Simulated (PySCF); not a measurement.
C3H6Si.
SMILES with atom numbers: `[CH3:1][C:2]#[C:3][SiH3:4]` (hydrogens: H5, H6, H7 on C1; H8, H9, H10 on Si4)

The same species was optimised twice, with GFN2-xTB and with PBE0-D3(BJ)/def2-SVP (PySCF), and the same property calculations (PySCF, gas phase) were run on both structures.

```
    coordinate  GFN2-xTB  PBE0-D3(BJ)/def2-SVP  change
   Si4–H10 (Å)     1.466                 1.493  +0.027
    Si4–H9 (Å)     1.466                 1.493  +0.027
    Si4–H8 (Å)     1.466                 1.493  +0.027
    C3–Si4 (Å)     1.842                 1.825  -0.017
     C2≡C3 (Å)     1.205                 1.219  +0.014
     C1–H6 (Å)     1.090                 1.101  +0.011
     C1–H5 (Å)     1.090                 1.101  +0.011
     C1–H7 (Å)     1.090                 1.101  +0.011
     C1–C2 (Å)     1.446                 1.451  +0.005
 C3–Si4–H8 (°)     108.6                 110.1    +1.5
 C3–Si4–H9 (°)     108.5                 110.1    +1.6
 H8–Si4–H9 (°)     110.4                 108.8    -1.6
H8–Si4–H10 (°)     110.4                 108.8    -1.6
H9–Si4–H10 (°)     110.3                 108.9    -1.4
C3–Si4–H10 (°)     108.7                 110.1    +1.4
  H5–C1–H6 (°)     108.9                 107.9    -1.0
  H6–C1–H7 (°)     108.9                 107.9    -1.0
```

Rotational constants: A = 56086, B = 2063, C = 2063 MHz (GFN2-xTB) against A = 55279, B = 2054, C = 2054 MHz (PBE0-D3(BJ)/def2-SVP). Point groups within 0.08 Å: C3 and C3.

On the GFN2-xTB structure: isotropic polarisability (au) 64.7 [B3LYP/def2-SVPD]; HOMO (eV) -7.44 [B3LYP/def2-SVPD]; LUMO (eV) 0.20 [B3LYP/def2-SVPD]; dipole (D) 1.28 [B3LYP/def2-SVPD].

**Question.** What do these properties become on the PBE0-D3(BJ)/def2-SVP structure?

**Answer.** 
```
                                    property            level  on GFN2-xTB  on PBE0-D3(BJ)/def2-SVP  change
               isotropic polarisability (au)  B3LYP/def2-SVPD         64.7                     66.5    +1.8
                                   HOMO (eV)  B3LYP/def2-SVPD        -7.44                    -7.47   -0.03
                                   LUMO (eV)  B3LYP/def2-SVPD         0.20                    -0.01   -0.21
                                  dipole (D)  B3LYP/def2-SVPD         1.28                     1.58   +0.30
energy, GFN2-xTB geometry as zero (kcal/mol)  B3LYP/def2-SVPD          0.0                     -1.0    -1.0
```

The heavy atoms differ by 0.007 Å rms after alignment. Among all bonds Si4–H8, Si4–H9 and Si4–H10 change most and about equally (+0.027 Å). Changes are differences of the printed values. Neither structure is proved a minimum here.

Wall time of the runs with 10 atoms in the input: PBE0-D3(BJ)/def2-SVP geometry optimisation, 10 s; TDDFT B3LYP/def2-SVPD (2 runs), 8.3 to 15 s each. They ran on one thread (processor not recorded). This isn't a like-for-like benchmark.
